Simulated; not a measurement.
The numbers below are computed, except where a source is named.
The radium ion Ra11+ is in [Xe] 4f14 5d9. Code: a radial shooting solver on a logarithmic mesh with Libxc functionals. Model: scalar-relativistic Kohn-Sham, BLYP, spin-polarised, spherical densities, finite nucleus; Fermi nuclear charge, rms radius of each element as measured or else 0.836 A^(1/3) + 0.57 fm. Open shells are filled with parallel spins first. One electron is removed from 4f, 5p, 5d, 5s in turn, with full relaxation. Which removal costs least, and what does each cost?

Answer. 5d 230.47 eV; 5p 325.52 eV; 5s 410.80 eV; 4f 453.52 eV. The 5d electron leaves first.

Cost: 5 timed runs behind this needed 0.34 to 0.36 s of wall time each (median 0.35 s), on one thread (processor not recorded).
